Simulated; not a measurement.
Values are calculated unless marked as measured or tabulated.
Minus the highest occupied eigenvalue as an estimate of the ionisation energy, Cs20+ to Cs39+. The LB94 potential has the -1/r tail that LDA and GGA lack but no energy functional. Code: a radial shooting solver on a logarithmic mesh with Libxc functionals. Model: Dirac Kohn-Sham, LB94 model potential, spin-unpolarised, spherical densities, finite nucleus; open shells fill j = l - 1/2 first; Fermi nuclear charge, rms radius 4.8041 fm.

species      configuration   HOMO  -e(HOMO) (eV)  <r> (bohr)  IE, NIST (eV)       kind
Cs20+    [Ar] 3d10 4s2 4p5  4p3/2         632.42       0.665            629     theory
Cs21+    [Ar] 3d10 4s2 4p4  4p3/2         667.44       0.658            666     theory
Cs22+    [Ar] 3d10 4s2 4p3  4p3/2         703.00       0.651            700     theory
Cs23+    [Ar] 3d10 4s2 4p2  4p1/2         759.08       0.626            753     theory
Cs24+    [Ar] 3d10 4s2 4p1  4p1/2         796.67       0.620            791     theory
Cs25+        [Ar] 3d10 4s2  4s1/2         888.30       0.609            875     theory
Cs26+        [Ar] 3d10 4s1  4s1/2         927.52       0.603          916.1  semi-emp.
Cs27+            [Ar] 3d10  3d5/2         1581.4       0.267           1592     theory
Cs28+             [Ar] 3d9  3d5/2         1664.9       0.263           1672     theory
Cs29+             [Ar] 3d8  3d5/2         1750.0       0.260           1757     theory
Cs30+             [Ar] 3d7  3d5/2         1836.7       0.257           1848     theory
Cs31+             [Ar] 3d6  3d5/2         1924.8       0.254           1936     theory
Cs32+             [Ar] 3d5  3d5/2         2014.6       0.251           2029     theory
Cs33+             [Ar] 3d4  3d3/2         2124.1       0.245           2137     theory
Cs34+             [Ar] 3d3  3d3/2         2217.8       0.242           2230     theory
Cs35+             [Ar] 3d2  3d3/2         2313.1       0.240           2329     theory
Cs36+             [Ar] 3d1  3d3/2         2409.8       0.237           2422     theory
Cs37+                 [Ar]  3p3/2         2679.0       0.270           2683     theory
Cs38+         [Ne] 3s2 3p5  3p3/2         2765.6       0.268           2767     theory
Cs39+         [Ne] 3s2 3p4  3p3/2         2853.1       0.266           2859     theory

Reference values: NIST Atomic Spectra Database (exp. = measured, semi-emp. = semi-empirical, theory = theoretical value adopted there). Spin polarisation and multiplet splitting are left out.

Beside tabulated values, note that spin-unpolarised runs miss the spin-polarisation part of the exchange energy of open shells.

Cost: 20 timed runs behind this took 0.06 to 0.11 s of wall time each (median 0.08 s), on one thread (processor not recorded).
